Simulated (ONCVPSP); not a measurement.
# How hard is this erbium (Er) ONCV potential?

ONCVPSP 4.0.1 input, shortened (lines: element, Z, core and valence counts, functional; n l f; lmax; l rc ep ncon nbas qcut; lloc lpopt rc5 dvloc0; l nproj debl; icmod fcfact rcfact), PBE, scalar-relativistic:

```
  Er 68.00    9    4        4      upf
    1    0    2.00
    2    0    2.00
    2    1    6.00
    3    0    2.00
    3    1    6.00
    3    2   10.00
    4    0    2.00
    4    1    6.00
    4    2   10.00
    4    3   12.00
    5    0    2.00
    5    1    6.00
    6    0    2.00
    3
    0    2.40    0.00    5    8    4.00
    1    2.10    0.00    4    8    6.40
    2    2.30    0.39    3    7    4.70
    3    0.85    0.00    4    8   16.70
    4    1    0.60    0.00
    0    2    0.90
    1    2    2.90
    2    2    2.90
    3    1    0.70
    1    0.60    0.00
```

In the d channel the program set the typed energies aside and used 0.050, 2.950 Ha.

For each optimised wave give the share of its norm inside rc, the residual kinetic energy above qcut (Ha) and the cutoffs (Ha) for errors of 10, 1, 0.1 and 0.01 mHa per electron.

```csv
wave,norm inside rc,residual KE,10 mHa,1 mHa,0.1 mHa,0.01 mHa
5s,0.986,4.0e-04,3.3,4.8,23.2,29.5
6s,0.103,4.1e-04,2.6,4.8,16.6,34.1
5p,0.870,7.2e-07,6.0,7.8,14.6,17.6
p projector 2,0.161,1.9e-05,6.5,13.3,18.2,25.5
d projector 1,0.576,5.5e-05,6.7,8.7,10.9,27.9
d projector 2,0.137,1.4e-03,8.7,11.5,26.1,47.0
4f,0.640,2.0e-03,125.4,185.5,405.2,not reached
```

The occupied waves need 185 Ha and 405 Ha for 1 and 0.1 mHa. Note: ghosts flagged at negative energy: s at -479.6 eV, p at -170.8 eV; GHOST(+) flagged for d at 238.6 eV. A true bound ghost makes a file unfit for plane-wave use. Tests left out (the all-electron energies of this program are off by 10 to 40 meV for near-neutral 4f atoms).

The ONCVPSP run behind this took 6.2 s of wall time on one thread (processor not recorded).
